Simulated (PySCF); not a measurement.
C3H4GeO.
SMILES: `C#[C][GeH2][CH]=O`

Level of theory: TDDFT CAM-B3LYP/def2-SVPD, vertical, gas phase, core orbitals frozen in the response (PySCF). The structure is a single PBE0-D3(BJ)/def2-SVP conformer in the gas phase; no vibrational or solvent corrections. Relativistic effects, spin–orbit coupling among them, are left out although an element past zinc is present. Torsions of this conformer, `[CH:1]#[C:2][GeH2:3][CH:4]=[O:5]`: C2–Ge3–C4–O5 -166°.

Computed singlets with f of 0.002 or more:

```tsv
state	ν̃ (cm⁻¹)	f
S3	49770	0.021
S4	50240	0.0031
S5	52680	0.061
S6	55150	0.016
S7	55900	0.018
S8	56510	0.019
S9	57940	0.066
S10	59580	0.045
```

Problem. Give A, τ, |μ| and ∫σ dE for each state.

Solution. Relations used (vacuum, state to state): A = 0.6670 f ν̃² s⁻¹ (ν̃ in cm⁻¹); τ = 1/A; f = (2/3) ΔE |μ|² in atomic units; ∫σ dE = 109.76 f Mb·eV.

```json
{"state": "S3", "A (s⁻¹)": "3.5×10⁷", "τ": "28 ns", "|μ| (D)": "0.96", "∫σ dE (Mb·eV)": "2.3"}
{"state": "S4", "A (s⁻¹)": "5.2×10⁶", "τ": "190 ns", "|μ| (D)": "0.36", "∫σ dE (Mb·eV)": "0.34"}
{"state": "S5", "A (s⁻¹)": "1.1×10⁸", "τ": "8.9 ns", "|μ| (D)": "1.57", "∫σ dE (Mb·eV)": "6.7"}
{"state": "S6", "A (s⁻¹)": "3.2×10⁷", "τ": "31 ns", "|μ| (D)": "0.78", "∫σ dE (Mb·eV)": "1.7"}
{"state": "S7", "A (s⁻¹)": "3.7×10⁷", "τ": "27 ns", "|μ| (D)": "0.82", "∫σ dE (Mb·eV)": "1.9"}
{"state": "S8", "A (s⁻¹)": "4.1×10⁷", "τ": "24 ns", "|μ| (D)": "0.86", "∫σ dE (Mb·eV)": "2.1"}
{"state": "S9", "A (s⁻¹)": "1.5×10⁸", "τ": "6.7 ns", "|μ| (D)": "1.56", "∫σ dE (Mb·eV)": "7.3"}
{"state": "S10", "A (s⁻¹)": "1.1×10⁸", "τ": "9.5 ns", "|μ| (D)": "1.26", "∫σ dE (Mb·eV)": "4.9"}
```

Leading configurations: S3 H→L+1 (30%); S4 H-1→L+1 (41%); S5 H→L+1 (50%); S6 H-1→L (42%); S7 H→L+2 (42%); S8 H-2→L (45%); S9 H→L+2 (24%); S10 H-2→L+3 (24%) (H = HOMO, L = LUMO).

These lifetimes count emission to the ground state at the vertical energy alone; relaxation of the geometry and all other decay channels are left out.

Problem. By what factor does the largest A in the list exceed the smallest?

Solution. S9 has 29 times the rate of S4.

Problem. Suppose S3 emitted 0.3 eV lower with the same transition dipole. How would A change?

Solution. At fixed |μ|, A goes as the cube of the energy: (5.87/6.17)³ = 0.86, which makes τ about 33 ns.

Problem. What is the integrated cross-section of all computed states together?

Solution. Σf = 0.250 over S1 to S10, so 109.76 × Σf ≈ 27.5 Mb·eV.

All these states lie below the vertical ionisation energy of 9.53 eV (ΔSCF).

The TDDFT CAM-B3LYP/def2-SVPD run behind this (9 atoms in its input) took 61 s on one thread of Arm Neoverse V1, with a peak memory of 0.77 GiB. The host was shared, so the time is rough.
